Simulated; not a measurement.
Reactions of `BC[SiH2]CF`.

Isolated molecules relaxed with PBE0-D4/def2-TZVP; ΔE leaves out vibrations. CBS: MP2 limit from def2 TZ/QZ plus the TZ coupled-cluster correction, frozen cores. This one scheme is used for every species, atoms too. No spin–orbit coupling; open shells (•) take unrestricted orbitals. Spin–orbit coupling would lower the free atoms: a little for B, C, F, Si. One conformer a species, not always the lowest.

(1) Order these by ΔE at CCSD(T)/CBS, lowest first. (An estimate is asked.)
A. `BC[SiH2]CF` + `O[SiH3]` → `O[SiH2][SiH2]CF` + `BC`
B. `BC[SiH2]CF` + `[SiH3]S` → `BC[SiH2]S[SiH3]` + `CF`
C. `BC[SiH2]CF` → `BC[SiH3]` + `[CH]F`
D. `BC[SiH2]CF` + H–F → `FC[SiH2]F` + `BC`
E. `BC[SiH2]CF` → B• + 2 C• + F• + 8 H• + Si•
F. `BC[SiH2]CF` + H–F → `BC[SiH2]F` + `CF`
G. `BC[SiH2]CF` + `CC` → `BC[SiH2]CC` + `CF`
H. `BC[SiH2]CF` + `FCS` → `BCSCF` + `FC[SiH3]`

Largest T1 diagnostic: 0.018, for `[CH]F`.

Results:

(1) F (-151.7 kJ/mol), D (-111.0 kJ/mol), B (-87.2 kJ/mol), G (-13.1 kJ/mol), A (+26.1 kJ/mol), H (+61.0 kJ/mol), C (+380.4 kJ/mol), E (+4624.8 kJ/mol).

Wall times of runs on species here (2 to 16 atoms): PBE0-D4/def2-TZVP relaxation (17 runs), 0.76 s to 1.8 min each; PBE0-D4/def2-TZVP vibrational analysis (13 runs), 1.2 s to 2.5 min each. They ran on 2 to 4 threads of Arm Neoverse V1 or Arm Neoverse V2 (where recorded). Some hosts were shared, so the times are rough. The program was a development build.
